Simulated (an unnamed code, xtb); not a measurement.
**Relative energy of two structures of CH3BFSn**

Structure X: a doublet given by its coordinates. Structure Y: a doublet given by its coordinates. Both are isolated molecules in the gas phase, relaxed with PBE0-D3(BJ)/def2-SVP.

X (Å):

```
atom    x (Å)    y (Å)    z (Å)
   C  -1.0355  -0.3803   0.2071
   B   0.2461   0.5944  -2.5876
   F   1.1433   0.4367  -3.4855
  Sn  -1.4539   1.2168  -1.2940
   H  -1.1202  -1.3819  -0.2378
   H  -0.0355  -0.2649   0.6485
   H  -1.7892  -0.2782   1.0008
```

Close contacts (Å): C1–Sn4 2.23, B2–F3 1.28, B2–Sn4 2.23, C1–H5 1.10, C1–H6 1.10, C1–H7 1.10.

Y (Å):

```xyz
7

C    -1.1674   -0.4641   -0.6858
B    -0.5939    0.1327   -1.8823
F    -0.9199    0.5823   -3.0676
Sn    0.5589    1.3609   -0.2368
H    -2.2535   -0.4175   -0.5201
H    -0.6265   -1.1454   -0.0270
H     1.2486    0.1801    0.8794
```

Close contacts (Å): C1–B2 1.45, C1–Sn4 2.55, B2–F3 1.31, B2–Sn4 2.35, C1–H5 1.10, C1–H6 1.09, Sn4–H7 1.77.

Task: Which of the two would you expect CCSD(T)/def2-SVP electronic energies to favour?

Result: Structure X; the calculation gives E(Y) − E(X) = +11.7 kJ/mol.

The same difference at several levels:

| level | geometry | E(Y) − E(X) (kJ/mol) | departure from the last row (kJ/mol) | job, with rough time for the two |
| --- | --- | --- | --- | --- |
| GFN2-xTB | GFN2-xTB | −35.7 | −47.4 | optimisation |
| HF/STO-3G | GFN2-xTB | +96.8 | +85.1 | single point, 4.3 s |
| r2SCAN-D4/def2-SVP | GFN2-xTB | −3.6 | −15.3 | single point, 6.9 s |
| PBE0-D3(BJ)/def2-SVP | PBE0-D3(BJ)/def2-SVP | −3.2 | −14.9 | optimisation, 75 s |
| HF/def2-SVP | PBE0-D3(BJ)/def2-SVP | +16.5 | +4.8 | part of the CCSD(T) run |
| MP2/def2-SVP | PBE0-D3(BJ)/def2-SVP | +11.4 | −0.3 | part of the CCSD(T) run |
| CCSD(T)/def2-SVP | PBE0-D3(BJ)/def2-SVP | +11.7 |  | single point, 42 s |

GFN2-xTB, r2SCAN-D4/def2-SVP, PBE0-D3(BJ)/def2-SVP put the two in the other order. The largest departure from CCSD(T)/def2-SVP is that of HF/STO-3G, 85.1 kJ/mol.

With harmonic frequencies from PBE0-D3(BJ)/def2-SVP (ideal gas, rigid rotor, one conformer each, 298.15 K, 1 atm): the zero-point term adds −10.3 kJ/mol; ΔH is −0.1 and ΔG +6.2 kJ/mol.

Open shells are spin-unrestricted, with notable spin contamination under HF/STO-3G, HF/def2-SVP, MP2/def2-SVP, CCSD(T)/def2-SVP. The correlated steps freeze 7 core orbitals; the filled d shell of Sn is correlated, in a basis made for valence electrons. Atoms past krypton carry core potentials in the def2 sets, other sets are all-electron and non-relativistic, and no spin–orbit term is included. Mirror images aren't counted in ΔG. Run with the unnamed code, xtb 6.7.1; the last row on 2 threads of Arm Neoverse V2 on a shared host.
